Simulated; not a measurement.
## Molecular dynamics of CH$_{6}$BClSSi

The input (input.yaml):

```yaml
crystal:
  periodic: [false, false, false]
  atoms:
    - { symbol: S, position_ang: [-2.158041, 0.969332, 0.586398] }
    - { symbol: Si, position_ang: [-1.120054, -0.083034, -0.942791] }
    - { symbol: B, position_ang: [0.712247, -0.567499, -0.433015] }
    - { symbol: C, position_ang: [1.175721, -0.520527, 1.06071] }
    - { symbol: Cl, position_ang: [1.749444, 1.16402, 0.428376] }
    - { symbol: H, position_ang: [-1.283204, 2.002358, 0.59496] }
    - { symbol: H, position_ang: [-1.134726, 0.668783, -2.180771] }
    - { symbol: H, position_ang: [-1.873604, -1.295437, -1.173171] }
    - { symbol: H, position_ang: [1.468924, -1.017578, -1.204316] }
    - { symbol: H, position_ang: [2.070691, -1.05797, 1.411009] }
    - { symbol: H, position_ang: [0.458101, -0.319347, 1.873011] }
basis:
  gaussian: { orbitals: STO-3G }
hamiltonian:
  xc: pbe0
  dispersion: d4
md:
  timestep: 0.5
  n_steps: 250
  ensemble: nvt_langevin
  temperature: 50.0
  initial_velocities: maxwell_boltzmann
  seed: 396671
  friction: 0.05
  masses: [{ species: H, mass: 2.014 }]
scf:
  lower_state_search: "off"
```

Command:

```bash
$ dft run input.yaml --threads 1 --pin off --max-ram 2048MiB --backend cpu --events-out ev --progress --plain --runs-dir out
```

It starts from a relaxed structure.

Output, in part (one step line in 9, the closing report, with atoms numbered from 0):

```
md step     0: t =     0.00 fs  T =    45.5 K  F+E_penalty+E_count = -32665.80994347 eV  E_kin = 0.064630 eV  (12 SCF iters)
md step     9: t =     4.50 fs  T =    24.2 K  F+E_penalty+E_count = -32665.78969104 eV  E_kin = 0.034399 eV  (11 SCF iters)
md step    18: t =     9.00 fs  T =    25.7 K  F+E_penalty+E_count = -32665.78085175 eV  E_kin = 0.036609 eV  (12 SCF iters)
md step    27: t =    13.50 fs  T =    37.5 K  F+E_penalty+E_count = -32665.78120166 eV  E_kin = 0.053332 eV  (12 SCF iters)
md step    36: t =    18.00 fs  T =    38.7 K  F+E_penalty+E_count = -32665.77105926 eV  E_kin = 0.055003 eV  (12 SCF iters)
md step    45: t =    22.50 fs  T =    33.9 K  F+E_penalty+E_count = -32665.77161210 eV  E_kin = 0.048194 eV  (12 SCF iters)
md step    54: t =    27.00 fs  T =    40.5 K  F+E_penalty+E_count = -32665.76823611 eV  E_kin = 0.057640 eV  (12 SCF iters)
md step    63: t =    31.50 fs  T =    42.8 K  F+E_penalty+E_count = -32665.76963579 eV  E_kin = 0.060788 eV  (12 SCF iters)
md step    72: t =    36.00 fs  T =    65.8 K  F+E_penalty+E_count = -32665.78824348 eV  E_kin = 0.093572 eV  (12 SCF iters)
md step    81: t =    40.50 fs  T =    53.1 K  F+E_penalty+E_count = -32665.77294185 eV  E_kin = 0.075530 eV  (12 SCF iters)
md step    90: t =    45.00 fs  T =    45.7 K  F+E_penalty+E_count = -32665.76477810 eV  E_kin = 0.065005 eV  (12 SCF iters)
md step    99: t =    49.50 fs  T =    42.3 K  F+E_penalty+E_count = -32665.77602542 eV  E_kin = 0.060142 eV  (12 SCF iters)
md step   108: t =    54.00 fs  T =    56.6 K  F+E_penalty+E_count = -32665.77892525 eV  E_kin = 0.080436 eV  (12 SCF iters)
md step   117: t =    58.50 fs  T =    48.5 K  F+E_penalty+E_count = -32665.76541234 eV  E_kin = 0.068912 eV  (12 SCF iters)
md step   126: t =    63.00 fs  T =    67.4 K  F+E_penalty+E_count = -32665.78690908 eV  E_kin = 0.095881 eV  (12 SCF iters)
md step   135: t =    67.50 fs  T =    57.7 K  F+E_penalty+E_count = -32665.77064639 eV  E_kin = 0.082101 eV  (12 SCF iters)
md step   144: t =    72.00 fs  T =    39.3 K  F+E_penalty+E_count = -32665.74465551 eV  E_kin = 0.055877 eV  (12 SCF iters)
md step   153: t =    76.50 fs  T =    28.8 K  F+E_penalty+E_count = -32665.74772682 eV  E_kin = 0.040981 eV  (12 SCF iters)
md step   162: t =    81.00 fs  T =    46.0 K  F+E_penalty+E_count = -32665.74460862 eV  E_kin = 0.065413 eV  (12 SCF iters)
md step   171: t =    85.50 fs  T =    52.3 K  F+E_penalty+E_count = -32665.73587744 eV  E_kin = 0.074299 eV  (12 SCF iters)
md step   180: t =    90.00 fs  T =    63.2 K  F+E_penalty+E_count = -32665.72935411 eV  E_kin = 0.089795 eV  (13 SCF iters)
md step   189: t =    94.50 fs  T =    47.6 K  F+E_penalty+E_count = -32665.71642255 eV  E_kin = 0.067732 eV  (12 SCF iters)
md step   198: t =    99.00 fs  T =    52.8 K  F+E_penalty+E_count = -32665.73559190 eV  E_kin = 0.075048 eV  (12 SCF iters)
md step   207: t =   103.50 fs  T =    54.4 K  F+E_penalty+E_count = -32665.75970770 eV  E_kin = 0.077405 eV  (12 SCF iters)
md step   216: t =   108.00 fs  T =    57.0 K  F+E_penalty+E_count = -32665.76094435 eV  E_kin = 0.081059 eV  (12 SCF iters)
md step   225: t =   112.50 fs  T =    50.0 K  F+E_penalty+E_count = -32665.74376250 eV  E_kin = 0.071070 eV  (12 SCF iters)
md step   234: t =   117.00 fs  T =    37.6 K  F+E_penalty+E_count = -32665.72988809 eV  E_kin = 0.053418 eV  (12 SCF iters)
md step   243: t =   121.50 fs  T =    33.8 K  F+E_penalty+E_count = -32665.74488804 eV  E_kin = 0.048117 eV  (12 SCF iters)
md step   250: t =   125.00 fs  T =    40.1 K  F+E_penalty+E_count = -32665.75017394 eV  E_kin = 0.056980 eV  (12 SCF iters)
Total energy: -32665.75019137 eV, -1200.4441778921 hartree
Atom 0 at    -2.264962     1.006146     0.583047 Å, force     0.311842    -0.005900    -0.041759 eV/Å
Atom 1 at    -1.259405    -0.170360    -0.896781 Å, force    -0.084991     0.335959    -0.040723 eV/Å
Atom 2 at     0.601513    -0.580851    -0.419508 Å, force    -0.112344     0.157172     0.149531 eV/Å
Atom 3 at     1.114540    -0.536696     1.061479 Å, force     0.057999    -0.835474    -0.171347 eV/Å
Atom 4 at     1.754353     1.108178     0.471037 Å, force     0.069573     0.333021    -0.030137 eV/Å
Atom 5 at    -1.241208     1.896754     0.730194 Å, force    -0.235026    -0.260818    -0.118471 eV/Å
Atom 6 at    -1.316323     0.524734    -2.180705 Å, force    -0.027536    -0.271508     0.206018 eV/Å
Atom 7 at    -1.993282    -1.427034    -1.014558 Å, force     0.137944     0.332072    -0.014542 eV/Å
Atom 8 at     1.368096    -0.948104    -1.218450 Å, force     0.027833    -0.223373    -0.070678 eV/Å
Atom 9 at     1.953067    -1.188674     1.369827 Å, force     0.017339     0.361379    -0.017440 eV/Å
Atom 10 at     0.427990    -0.338544     1.892321 Å, force    -0.162632     0.077470     0.149548 eV/Å
Dipole moment:     0.220730    -0.219924     0.165318 e Å
```

The run went to its last step. A run of 0.12 ps of so small a system gives no equilibrium averages. Limits of this set-up: minimal basis.

The same pairs are bonded in the first frame and the last. Pairs count as bonded within 1.25 times the sum of covalent radii (0.12 Å more for H–H).

Last frame:

```xyz
11
Properties=species:S:1:pos:R:3
S -2.265 1.006 0.583
Si -1.259 -0.170 -0.897
B 0.602 -0.581 -0.419
C 1.115 -0.537 1.062
Cl 1.754 1.108 0.471
H -1.241 1.897 0.730
H -1.316 0.525 -2.181
H -1.993 -1.427 -1.015
H 1.368 -0.948 -1.218
H 1.953 -1.189 1.370
H 0.428 -0.339 1.892
```

Run time: 6.3 min on 1 thread of Arm Neoverse V2, on a shared host, peak memory 0.098 GiB.
